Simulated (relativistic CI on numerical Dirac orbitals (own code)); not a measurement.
## What each ingredient does to the levels of Sg¹⁰²⁺

Base calculation: Dirac-Coulomb-Breit CI, KLI orbitals optimised for each configuration, model QED (radiative potential, 1s self-energy scaled to tabulated hydrogen-like ionisation energies), unscaled Slater integrals.

Configurations in the expansion (outside the closed core 1s2): 2s², 2s2p, 2p², 2p3s, 2p3p, 2s3s, 2s3p, 2s3d, 2s4s, 2s4p, 2s4d, 2s4f, 3s², 3s3p, 3p². Levels of other configurations are missing.

Variants: (1) QED terms removed; (2) configuration mixing switched off. Shifts of the energy above 2s² ¹S0, in eV, for the lowest level and the first level of each name with at least 55 % of one term (blank where a level changes its place among those of its configuration and J or its character, or is not in the variant):

| Level | Base | Δ(1) | Δ(2) |
| --- | --- | --- | --- |
| 2s² ¹S0 | 0.0 | 0.0 | 0.0 |
| 2s2p ³P°0 | 317.5 | +59.1 | -13.8 |
| 2s2p ³P°1 | 358.1 | +59.1 | -13.9 |
| 2p² ³P0 | 878.6 | +118.4 | -25.7 |
| 2s2p ³P°2 | 8834.2 | +64.6 | -14.9 |
| 2s2p ¹P°1 | 8988.3 | +64.7 | -14.7 |
| 2p² ³P1 | 9306.5 | +125.6 | -14.6 |
| 2p² ¹D2 | 9317.9 | +125.6 | -14.3 |
| 2p² ³P2 | 17867.5 | +131.3 | -14.8 |
| 2p² ¹S0 | 17982.0 | +131.3 | -16.1 |
| 2s3s ³S1 | 27016.1 | +60.0 | -14.3 |
| 2s3s ¹S0 | 27088.1 | +60.6 | -10.3 |
| 2s3p ³P°1 | 27151.1 | +78.6 | -12.5 |
| 2s3p ³P°0 | 27158.9 | +78.2 | -15.3 |
| 2p3s ³P°0 | 27393.7 | +121.0 | -15.2 |
| 2p3s ³P°1 | 27396.7 | +120.6 | -17.4 |
| 2p3p ³D1 | 27460.5 | +139.3 | -15.0 |
| 2p3p ³P0 | 27579.6 | +138.6 | -20.7 |
| 2s3p ³P°2 | 29687.8 | +78.7 | -15.0 |
| 2s3p ¹P°1 | 29700.9 | +78.7 | -15.3 |
| 2s3d ³D1 | 29734.5 | +84.1 | -15.1 |
| 2s3d ³D2 | 29736.7 | +84.1 | -14.5 |

At this charge energies of transitions that change n are usually good to better than 1 %, and those within a shell (Δn = 0) to a few per cent.

Ionisation energy from the two ground configurations alone: base 46601 eV; QED terms removed 46687.3 eV. The NIST ASD value (theoretical) is 46600 eV.

LS names give the leading component of a level, which can be under half, so a name can repeat, a term be missing and a line seem to break the LS rules.

Cost: 3 timed runs behind this took 0.28 to 1.1 s of wall time each, on one thread (processor not recorded).
